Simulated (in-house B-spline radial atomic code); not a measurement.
Orbital energies and mean radii along the 51-electron series, configuration [Kr] 4d10 4f5. The effective charge is n√(-2ε), a non-relativistic measure. Computed with an all-electron radial atomic-structure program (B-spline basis): non-relativistic Hartree-Fock, average of the configuration, point nuclei.

For ions that NIST doesn't list, the configuration is carried over from the isoelectronic series.

This level leaves out relativity, spin-orbit splitting included, which matters for heavy ions.

```tsv
ion	Z	energy of 2p (Eh)	mean radius of 2p (bohr)	energy of 4f (Eh)	mean radius of 4f (bohr)	effective charge of 2p
Bh56+	107	-991.55	0.049468	-124.82	0.2417	89.064
Hs57+	108	-1013.69	0.048986	-128.91	0.23838	90.053
Mt58+	109	-1036.07	0.048513	-133.06	0.23515	91.042
Ds59+	110	?	?	?	?	?
Rg60+	111	?	?	?	?	?
Cn61+	112	-1104.73	0.047146	-145.89	0.22599	94.01
```

(1) Fill in the row of Ds59+.

(2) Fill in the row of Rg60+.

(3) How does the screening of 2p change?

## Answers

(1) energy of 2p (Eh): -1058.71; mean radius of 2p (bohr): 0.048048; energy of 4f (Eh): -137.27; mean radius of 4f (bohr): 0.23202; effective charge of 2p: 92.031.

(2) energy of 2p (Eh): -1081.59; mean radius of 2p (bohr): 0.047593; energy of 4f (Eh): -141.55; mean radius of 4f (bohr): 0.22896; effective charge of 2p: 93.02.

(3) Z less the effective charge goes from 17.94 at Z = 107 to 17.99 at Z = 112.

Time and hardware: 6 timed runs behind this took 0.05 to 0.09 s of wall time each (median 0.07 s), on one thread (processor not recorded).
